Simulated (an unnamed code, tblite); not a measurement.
Removing an electron: (Me2Ga-mu-SbH2)2 (C₄H₁₆Ga₂Sb₂). Total charge 0; singlet. Geometry: r2SCAN-D4/def2-SVP. The unnamed code, gas phase; energy differences of separate SCF runs; the oxidised species was run as a doublet alone.

```
atom    x (Å)    y (Å)    z (Å)
 Ga1  -1.2320  -0.1683  -0.5711
  C2  -2.6919   0.1164   0.7309
  C3  -1.4819  -0.5998  -2.4857
 Sb4   0.2991  -2.4488   0.4219
 Ga5   1.1588   0.2001   0.6994
  C6   0.8066   0.7177   2.5743
  C7   2.9536  -0.0510  -0.0946
 Sb8   0.0015   2.3152  -0.9493
  H9  -3.2379   1.0458   0.4983
 H10  -3.4073  -0.7202   0.6707
 H11  -2.3305   0.1818   1.7690
 H12  -1.9941  -1.5715  -2.5760
 H13  -2.1101   0.1609  -2.9780
 H14  -0.5248  -0.6664  -3.0249
 H15  -1.3912  -2.6738   0.2029
 H16   0.6011  -2.6995  -1.2464
 H17   1.4096   1.6042   2.8311
 H18   1.0956  -0.0976   3.2583
 H19  -0.2516   0.9604   2.7580
 H20   2.9015  -0.3848  -1.1419
 H21   3.5345  -0.7904   0.4812
 H22   3.5010   0.9051  -0.0667
 H23   1.1270   2.7901   0.2604
 H24   1.2633   1.8744  -2.0219
```

In the def2 sets Sb takes a core potential; there is no spin–orbit coupling. The xTB rows come from tblite.

```tsv
level	−HOMO (eV)	vertical IE (eV)	−LUMO (eV)	HOMO–LUMO gap (eV)
GFN2-xTB	9.18	11.29	6.60	2.58
PBE0-D4/def2-SVP	6.43	7.95	1.46	4.97
```

Estimate the rows for GFN1-xTB, PBE-D4/def2-SVP.


```json
{"level": "GFN1-xTB", "−HOMO (eV)": "9.77", "vertical IE (eV)": "12.06", "−LUMO (eV)": "6.24", "HOMO–LUMO gap (eV)": "3.53"}
{"level": "PBE-D4/def2-SVP", "−HOMO (eV)": "5.55", "vertical IE (eV)": "7.76", "−LUMO (eV)": "2.02", "HOMO–LUMO gap (eV)": "3.53"}
```

Relaxing the oxidised species (r2SCAN-D4/def2-SVP) changes its energy by -0.62 eV at PBE-D4/def2-SVP, so the adiabatic ionisation energy to this nearest minimum is 7.14 eV. At PBE0-D4/def2-SVP it is 7.10 eV.   Raw xTB energy differences between charge states are shifted by several eV; the methods need an empirical correction for them.

Wall times with 24 atoms in the input: PBE-D4/def2-SVP single point in the unnamed code (3 runs), 4.7 to 12 s each on 4 threads; PBE0-D4/def2-SVP single point in the unnamed code (2 runs), 9.5 to 21 s each on 4 threads. They ran on Arm Neoverse V2. Each time covers all that its run computed. The hosts were shared, so the times are rough. The unnamed code was a development build.
